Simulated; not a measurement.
Cost against result

Saddle point of C₂H₆OSi, closed shell (C₂H₆OSi (CC(=O)[SiH3]) → C₂H₆OSi (C=C(O)[SiH3]); bonds formed: H1–O5; bonds broken: H1–C2), PBE0-D4/def2-TZVP structure:

```
10
angstrom
H -0.9162 0.8853 -1.5895
C 0.2376 -0.0354 -1.4838
C -0.3105 0.2933 -0.2222
Si 0.0779 -0.4075 1.5010
O -1.1671 1.2336 -0.3766
H 0.6416 -1.0164 -1.7130
H 0.8374 0.7872 -1.8807
H 1.2012 0.3972 2.0433
H -1.1027 -0.3185 2.3919
H 0.5006 -1.8188 1.3296
```

Barriers are electronic and count from the start structure reached by relaxing down the imaginary mode.

Computed with an electronic-structure code (basis: as named in each row); correlated methods freeze the cores. B3LYP uses VWN-RPA correlation. Extrapolation: Hartree–Fock as exp(−7.88 √X), correlation as X^−2.97.

Times are rough, for one single point on 4 threads of a shared host (Arm Neoverse V2).

The estimate by CCSD(T) at an estimated basis limit (MP2 extrapolated from triple and quadruple zeta, plus CCSD(T) − MP2 in triple zeta) is 2.852 eV.

```json
{"method": "HF", "basis": "STO-3G", "time (s)": "under 1", "barrier (eV)": "4.719", "method less estimate": "1.867"}
{"method": "PBE-D4", "basis": "STO-3G", "time (s)": "under 1", "barrier (eV)": "2.920", "method less estimate": "0.068"}
{"method": "SPW92", "basis": "def2-SVP", "time (s)": "under 1", "barrier (eV)": "2.270", "method less estimate": "-0.582"}
{"method": "PBE-D4", "basis": "def2-SVP", "time (s)": "under 1", "barrier (eV)": "2.522", "method less estimate": "-0.331"}
{"method": "B3LYP-D4", "basis": "6-31G", "time (s)": "under 1", "barrier (eV)": "3.112", "method less estimate": "0.259"}
{"method": "PBE0-D4", "basis": "def2-SVP", "time (s)": "under 1", "barrier (eV)": "2.762", "method less estimate": "-0.091"}
{"method": "SPW92", "basis": "def2-TZVPP", "time (s)": "under 1", "barrier (eV)": "2.280", "method less estimate": "-0.573"}
{"method": "PBE-D4", "basis": "def2-TZVPP", "time (s)": "1", "barrier (eV)": "2.529", "method less estimate": "-0.323"}
{"method": "BLYP-D4", "basis": "def2-TZVPP", "time (s)": "1", "barrier (eV)": "2.667", "method less estimate": "-0.185"}
{"method": "PBE0-D4", "basis": "def2-TZVPP", "time (s)": "1", "barrier (eV)": "2.746", "method less estimate": "-0.106"}
{"method": "B3LYP-D4", "basis": "def2-TZVPP", "time (s)": "1", "barrier (eV)": "2.828", "method less estimate": "-0.024"}
{"method": "BHLYP-D4", "basis": "def2-TZVPP", "time (s)": "1", "barrier (eV)": "3.089", "method less estimate": "0.236"}
{"method": "CAM-B3LYP-D4", "basis": "def2-TZVPP", "time (s)": "2", "barrier (eV)": "2.868", "method less estimate": "0.016"}
{"method": "CCSD(T)", "basis": "def2-SVP", "time (s)": "2", "barrier (eV)": "3.007", "method less estimate": "0.154"}
{"method": "r2SCAN-D4", "basis": "def2-TZVPP", "time (s)": "2", "barrier (eV)": "2.700", "method less estimate": "-0.153"}
{"method": "wB97M-V", "basis": "def2-SVP", "time (s)": "2", "barrier (eV)": "2.798", "method less estimate": "-0.055"}
{"method": "r2SCAN0-D4", "basis": "def2-TZVPP", "time (s)": "2", "barrier (eV)": "2.841", "method less estimate": "-0.011"}
{"method": "RPA on PBE", "basis": "def2-TZVPP", "time (s)": "3", "barrier (eV)": "2.828", "method less estimate": "-0.024"}
{"method": "B2PLYP", "basis": "def2-TZVPP", "time (s)": "3", "barrier (eV)": "2.838", "method less estimate": "-0.014"}
{"method": "PBE-QIDH", "basis": "def2-TZVPP", "time (s)": "3", "barrier (eV)": "2.853", "method less estimate": "0.001"}
{"method": "B97M-V", "basis": "def2-TZVPP", "time (s)": "4", "barrier (eV)": "2.865", "method less estimate": "0.012"}
{"method": "wB97X-V", "basis": "def2-TZVPP", "time (s)": "4", "barrier (eV)": "2.897", "method less estimate": "0.045"}
{"method": "wB97M-V", "basis": "def2-TZVPP", "time (s)": "5", "barrier (eV)": "2.806", "method less estimate": "-0.046"}
{"method": "MP2", "basis": "def2-QZVPP", "time (s)": "10", "barrier (eV)": "2.769", "method less estimate": "-0.083"}
{"method": "CCSD(T)", "basis": "def2-TZVPP", "time (s)": "42", "barrier (eV)": "2.873", "method less estimate": "0.020"}
```

All methods are single points on the PBE0-D4 structures.

The T1 diagnostic stays at or below 0.020.
